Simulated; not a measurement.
Reactions of `OC1(O)CB1F`.

Program: an electronic-structure code. Geometries: PBE0-D4/def2-TZVP. ΔE: electronic, gas phase. CBS: MP2 limit from def2 TZ/QZ plus the TZ coupled-cluster correction, frozen cores. This one scheme is used for every species, atoms too. Functionals use def2-TZVPP. No spin–orbit coupling; open shells (•) take unrestricted orbitals. Spin–orbit coupling would lower the free atoms: a little for B, C, F, O. Each species was taken in one conformer, which may not be the lowest.

```tsv
reaction	PBE0-D4 (eV)
`OC1(O)CB1F` → B• + 2 C• + F• + 4 H• + 2 O•	42.88
`OC1(O)CB1F` → `COC1OB1F`	-1.27
`OC1(O)CB1F` → `CC(=O)OBF`	-3.34
`OC1(O)CB1F` + H₂ → `OC1CB1F` + H₂O	-0.80
`OC1(O)CB1F` + H₂ → `OC1(O)BC1` + H–F	0.93
```

**Question.** Give the CCSD(T)/CBS values in the same order. (Best estimate.)

**Answer.** The program gave: 42.42, -1.36, -3.50, -0.86, 0.90 eV.

Largest T1 diagnostic: 0.015, for `CC(=O)OBF`.

Wall-clock times of runs on species here: CCSD(T)/def2-TZVPP single point (8 runs), 0.1 s to 3.1 min each. They ran on 2 to 4 threads of Arm Neoverse V1 or Arm Neoverse V2 (where recorded). Some shared hosts; development build.
